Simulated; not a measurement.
A search over several starts for the lowest SCF solution of Be(CN)2 (BeC2N2) at the given spin, in a small basis.

```yaml
crystal:
  periodic: [false, false, false]
  atoms:
    - {symbol: Be, position_ang: [0.006051, 0.006271, -0.000061]}
    - {symbol: C, position_ang: [0.009458, 0.011732, 1.643393]}
    - {symbol: N, position_ang: [0.004433, 0.014023, 2.797667]}
    - {symbol: C, position_ang: [-0.004261, -0.008568, -1.643437]}
    - {symbol: N, position_ang: [-0.015682, -0.023457, -2.797572]}
basis:
  gaussian: {orbitals: def2-SVP, initial_orbitals: start.molden}
hamiltonian: {xc: pbe0, dispersion: d4}
output: {orbitals: {seedname: orbitals}}
```

The file start.molden holds the orbitals of an earlier run on this structure, at another level or in another basis.

```sh
$ dft run in.yaml --threads 4 --pin off --events-out ev --progress --plain --max-ram 3916MiB
```

Shortened log:

```
Functional definition: PBE0
704 factors; integrals over basis functions are off by at most 7.8e-4 eV
mean field evaluation 1: about -5443.3769 eV, gradient 6.7e0 eV
mean field evaluation 2: about -5443.4702 eV, gradient 6.9e-2 eV
mean field evaluation 4: about -5443.4836 eV, gradient 5.0e-5 eV
mean field evaluation 8: about -5437.9917 eV, gradient 4.6e1 eV
mean field evaluation 16: about -5443.4836 eV, gradient 4.1e-3 eV
mean field -5443.48362283 eV, -200.0443334132 hartree, gradient 1.3e-5 eV, S^2 0.000000; 1 other end points of the search recorded, 0 dependent functions left out
reference -5443.48364961 eV, -200.0443343973 hartree; 15, 15 occupied and 50, 50 virtual orbitals, 704 factors
Total energy: -5443.54721296 eV, -200.0466703076 hartree
```

It took 0.5 s on 4 threads of Arm Neoverse V1 on a shared host.
